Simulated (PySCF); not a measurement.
The numbers are results of B3LYP-D3(BJ)/def2-TZVP // B3LYP-D3(BJ)/def2-SVP in PySCF, not measurements. Gas-phase values, no solvent. One relaxed conformer stands for a flexible species; it need not be the lowest. B3LYP has the VWN-RPA correlation part, as in Gaussian. Delta-SCF ions had no search for a lower state. Excitations are Tamm–Dancoff values on a coarser integration grid. The basis has no diffuse functions, so Rydberg states are missing or too high.

Reference species: [Al(H)3(H2O)] (neutral, multiplicity 1).

```yaml
vertical ionisation energy (Delta-SCF): 10.01 eV
HOMO–LUMO gap: 6.25 eV
T1 excitation (TDA): 5.13 eV
```

Changed species: [Al(H)3(pyridine)] (adduct with pyridine; the reference has adduct with H2O).

Q: What does the change do to the vertical ionisation energy (Delta-SCF), HOMO–LUMO gap and T1 excitation (TDA)?

A: the vertical ionisation energy (Delta-SCF) decreases by 0.77 eV, to 9.24 eV; the HOMO–LUMO gap falls by 1.70 eV, to 4.55 eV; the T1 excitation (TDA) falls by 1.48 eV, to 3.65 eV.
